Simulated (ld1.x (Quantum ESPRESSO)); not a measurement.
Pseudopotential generation for P: ultrasoft, PBEsol, non-relativistic.

ld1.x (Quantum ESPRESSO) 7.5 input, shortened:

```
&input
   title='P', zed=15., rel=0, dft='PBESOL', iswitch=3,
   config='[Ne] 3s2 3p2'
 /
 &inputp
   pseudotype=3, tm=.true., lloc=-1, rcloc=1.70,
   nlcc=.true., new_core_ps=.true., rcore=1.50,
   which_augfun='PSQ', rmatch_augfun=1.75
 /
4
3S  1  0   2.00   0.00  1.75  1.90  0.0
3S  1  0   0.00  -0.45  1.75  1.90  0.0
3P  2  1   2.00   0.00  1.75  1.90  0.0
3P  2  1   0.00  -0.59  1.75  1.90  0.0
 &test
   configts(1)='3s2 3p2'
 /
```

All-electron outer shells of the reference configuration (PBEsol, non-relativistic, ld1.x):

| shell | level (eV) | outermost node (bohr) | outermost maximum (bohr) |
| --- | --- | --- | --- |
| 3s | -23.15 | 0.66 | 1.56 |
| 3p | -14.19 | 0.64 | 1.76 |

(1) Estimate the cutoffs (Ry, on a coarse ladder) from which the occupation-weighted sum of valence levels, in a spherical-Bessel basis at the reference potential, stays within 10 and 1 mRy of its value at 400 Ry.

(2) What does a ghost test show?

(3) Is the overlap operator S = 1 + Σ q|β⟩⟨β| positive definite (Bessel basis up to 400 Ry)?

(4) Which valence shell sets the plane-wave cutoff?

Results:

(1) 12 Ry and 21 Ry.

(2) No extra level below or beside the all-electron valence levels (s, p, d, f tested).

(3) Yes: its lowest eigenvalue is 0.42 (s channel).

(4) 3p: its level needs 18 Ry to come within 1 mRy, against 6 Ry for 3s.

Its largest configuration-test error is -5.0 meV (3s2 3p1). Test run stopped at test 3 of 7 (negative rho).

Run time: the run behind this took 0.47 s of wall time on one thread (processor not recorded).
